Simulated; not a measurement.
Relaxation path of germylsilane (intended: SMILES [SiH3][GeH3]) (positions of Si1 and Ge2 exchanged). Method: PBE/def2-TZVP, restricted as run.

```xyz
8

Si     1.1093    -0.1116    -0.0155
Ge    -1.2092     0.1237     0.0179
H     -1.7911    -0.7067     1.0728
H     -1.5798     1.5178     0.2652
H     -1.7810    -0.2892    -1.2645
H      1.6129    -1.4281    -0.5297
H      1.8482     0.8828    -0.8624
H      1.7907     0.0113     1.3162
```
Charge 0, spin multiplicity 1.

Energy above the end point at the optimiser's evaluations (trial steps that it rejected included):

(evaluation, kcal/mol): (1, 6.29); (2, 0.63); (3, 0.19); (4, 0.01); (5, 0.01); (6, 0.00); (7, 0.00); (8, 0.00); (9, 0.00)

Distances along the way (Å):

```csv
evaluation,Si1–H3,Si1–H4,Si1–H5,Ge2–H6
1,3.15,3.16,3.15,3.27
2,3.23,3.23,3.23,3.21
4,3.27,3.27,3.27,3.23
5,3.28,3.28,3.28,3.23
7,3.28,3.27,3.27,3.23
9,3.28,3.28,3.28,3.23
```

Outcome: it is the intended molecule with like atoms exchanged; minimum (C3v).
